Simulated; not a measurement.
The dubnium ion Db2.5+, configuration [Rn] 5f14 6d1 7s1.5 (fractional occupations, a model configuration).

Method: Dirac Kohn-Sham, PBE, spin-unpolarised, spherical densities, finite nucleus; open shells are shared between the two j in proportion to 2j + 1; Fermi nuclear charge, rms radius 5.96 fm (estimated from 0.836 A^(1/3) + 0.57 fm); computed with a radial shooting solver on a logarithmic mesh with Libxc functionals.

Energy parts (eV):
part                       energy
total                 -1080780.63
kinetic                1445514.11
electron-nucleus      -2900974.31
Hartree                 391453.81
exchange-correlation    -16774.23

Orbitals (lengths in bohr, moments of r in powers of bohr; r(90%) holds 90 % of the orbital's charge):
| orbital | occ. | eigenvalue (eV) | <r^2> | <r^4> | r(90%) | <r> |
|---|---|---|---|---|---|---|
| 1s1/2 | 2 | -161099.3 | 0.0001759 | 9.346e-08 | 0.0208 | 0.01106 |
| 2s1/2 | 2 | -31759.84 | 0.002528 | 0.00001173 | 0.0729 | 0.04547 |
| 2p1/2 | 2 | -30839.35 | 0.001673 | 6.344e-06 | 0.0621 | 0.03592 |
| 2p3/2 | 4 | -23267.89 | 0.002825 | 0.00001576 | 0.0784 | 0.04810 |
| 3s1/2 | 2 | -8361.544 | 0.01652 | 0.0004183 | 0.177 | 0.1195 |
| 3p1/2 | 2 | -7922.994 | 0.01457 | 0.0003433 | 0.169 | 0.1111 |
| 3p3/2 | 4 | -6119.627 | 0.02056 | 0.0006625 | 0.199 | 0.1328 |
| 3d3/2 | 4 | -5432.061 | 0.01516 | 0.0004048 | 0.177 | 0.1136 |
| 3d5/2 | 6 | -5100.142 | 0.01671 | 0.0004822 | 0.185 | 0.1197 |
| 4s1/2 | 2 | -2309.385 | 0.07477 | 0.007998 | 0.368 | 0.2570 |
| 4p1/2 | 2 | -2100.384 | 0.07317 | 0.007837 | 0.367 | 0.2531 |
| 4p3/2 | 4 | -1600.271 | 0.09801 | 0.01391 | 0.423 | 0.2937 |
| 4d3/2 | 4 | -1272.642 | 0.09431 | 0.01356 | 0.423 | 0.2861 |
| 4d5/2 | 6 | -1186.735 | 0.1016 | 0.01568 | 0.438 | 0.2974 |
| 4f5/2 | 6 | -755.2589 | 0.08959 | 0.01373 | 0.425 | 0.2781 |
| 4f7/2 | 8 | -730.7268 | 0.09290 | 0.01470 | 0.433 | 0.2834 |
| 5s1/2 | 2 | -571.2387 | 0.2983 | 0.1240 | 0.727 | 0.5163 |
| 5p1/2 | 2 | -481.8001 | 0.3140 | 0.1396 | 0.750 | 0.5285 |
| 5p3/2 | 4 | -346.6923 | 0.4206 | 0.2509 | 0.869 | 0.6120 |
| 5d3/2 | 4 | -216.1403 | 0.4944 | 0.3637 | 0.956 | 0.6599 |
| 5d5/2 | 6 | -196.4576 | 0.5361 | 0.4289 | 0.996 | 0.6872 |
| 6s1/2 | 2 | -107.2949 | 1.378 | 2.707 | 1.57 | 1.111 |
| 6p1/2 | 2 | -78.7538 | 1.653 | 4.006 | 1.74 | 1.214 |
| 6p3/2 | 4 | -55.6597 | 2.408 | 8.583 | 2.11 | 1.465 |
| 5f5/2 | 6 | -49.1021 | 0.9303 | 1.623 | 1.37 | 0.8843 |
| 5f7/2 | 8 | -45.7557 | 0.9867 | 1.847 | 1.42 | 0.9097 |
| 7s1/2 | 1.5 | -25.3523 | 7.941 | 89.87 | 3.80 | 2.672 |
| 6d3/2 | 0.4 | -25.1460 | 4.642 | 34.93 | 3.01 | 2.014 |
| 6d5/2 | 0.6 | -23.4952 | 5.166 | 43.12 | 3.18 | 2.126 |

The highest occupied level is 6d5/2 at -23.495 eV. The electron density at the nucleus is 1.878e+07 e/bohr^3. Summed over all electrons, <r^2> = 57.42 bohr^2, which gives a Langevin (diamagnetic) susceptibility term of -45.5 x 10^-6 cm^3/mol.

Timing: the run behind this took 0.29 s of wall time on one thread of Arm Neoverse N1. The host was shared with other jobs.
